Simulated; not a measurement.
CH$_{7}$Si$_{2}$ (SMILES [SiH2]C[SiH3]), doublet, at a GFN2-xTB geometry. Base run: CAM-B3LYP/def2-SV(P) run with an electronic-structure code.

Geometry (Å):
```xyz
10

Si     1.5999     0.3474     0.0485
C      0.0988    -0.7305    -0.3784
Si    -1.5531     0.0093     0.1949
H      2.8740    -0.3058    -0.2457
H      1.5226     1.6841    -0.5309
H      0.0699    -0.8862    -1.4596
H      0.2257    -1.7179     0.0666
H     -2.6692    -0.8552    -0.2032
H     -1.7372     1.3271    -0.4175
H     -1.5343     0.1442     1.6529
```
Charge 0, spin multiplicity 2.
Orbitals are unrestricted.
All else is at the program's defaults.
Base energy -620.99428 Eh.

Each row names what was changed in the base input (with any setting that the change needs).

```tsv
change	ΔE vs base (eV)	<S^2>
base	0.00	0.751
reference = restricted open-shell	0.01	0.750
charge = 0; multiplicity = 6	…	…
charge = 1; multiplicity = 3	10.93	2.009
charge = -1; multiplicity = 1	-0.10	0.000
charge = 2; multiplicity = 2	…	…
charge = 1; multiplicity = 1	8.09	0.000
charge = 0; multiplicity = 4; reference = restricted open-shell	…	3.750
charge = 0; multiplicity = 6; reference = restricted open-shell	16.67	8.750
charge = 0; multiplicity = 4	8.00	3.757
charge = 1; multiplicity = 3; reference = restricted open-shell	11.00	2.000
```

Problem. Complete the blanks.

Solution. 
- charge = 0; multiplicity = 6, ΔE vs base (eV): 16.59
- charge = 0; multiplicity = 6, <S^2>: 8.758
- charge = 2; multiplicity = 2, ΔE vs base (eV): 24.38
- charge = 2; multiplicity = 2, <S^2>: 0.760
- charge = 0; multiplicity = 4; reference = restricted open-shell, ΔE vs base (eV): 8.06

All states are at the same geometry, so the differences are vertical. Another spin state of an ion may lie lower. Anions depend strongly on diffuse functions, and one that lies above the neutral species isn't bound at this level. A row whose <S^2> is well above S(S+1) is a mixture of spin states.
